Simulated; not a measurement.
Reactions of `[AlH2][SiH2][SiH]1C[SiH2]1`.

Gas-phase electronic energies from the program, PBE0-D4/def2-TZVP geometries. CCSD(T)/CBS adds triple-zeta CCSD(T) − MP2 to the extrapolated MP2 energy (def2 sets, frozen cores). This one scheme is used for every species. Functionals use def2-TZVPP. Each species was taken in one conformer, which may not be the lowest. Close contacts that the SMILES don't draw, and that count in the energies: H···Al 1.99 Å in `[AlH2][SiH2][SiH]1C[SiH2]1`; H···Al 1.82 Å in `[AlH2][SiH2][O][AlH][SiH3]`.

```tsv
reaction	r2SCAN-D4 (kJ/mol)	HF/CBS(def2) (kJ/mol)	PBE0-D4 (kJ/mol)	ωB97X-V (kJ/mol)
`[AlH2][SiH2][SiH]1C[SiH2]1` + `[OH][AlH2]` → `[AlH2][O][SiH2][AlH2]` + `C1[SiH2][SiH2]1`	-42	-122	-32	-58
`[AlH2][SiH2][SiH]1C[SiH2]1` + H₂S → `S[SiH]1C[SiH2]1` + `[AlH2][SiH3]`	-12	-61	-8	-23
`[AlH2][SiH2][SiH]1C[SiH2]1` + H–F → `F[SiH2][SiH]1C[SiH2]1` + `[AlH3]`	-84	-153	-67	-97
`[AlH2][SiH2][SiH]1C[SiH2]1` + H₂S → `[AlH2][SiH2]S` + `C1[SiH2][SiH2]1`	-7	-61	-3	-19
`[AlH2][SiH2][SiH]1C[SiH2]1` + `[OH][AlH][SiH3]` → `[AlH2][SiH2][O][AlH][SiH3]` + `C1[SiH2][SiH2]1`	-113	-106	-101	-107
```

Question: Give the CCSD(T)/CBS values in the same order. (Best estimate.)

Answer: The calculation gave: -51, -17, -86, -13, -105 kJ/mol.

Largest T1 diagnostic: 0.015, for `[AlH2][SiH2][O][AlH][SiH3]`.

Wall-clock times of runs on species here (2 to 14 atoms): PBE0-D4/def2-TZVPP single point (13 runs), 0.15 to 7 s each; PBE0-D4/def2-TZVP vibrational analysis (11 runs), 1.2 s to 5 min each. They ran on 2 to 4 threads of various AMD EPYC and Arm Neoverse processors (where recorded). Some hosts were shared, and the program was a development build.
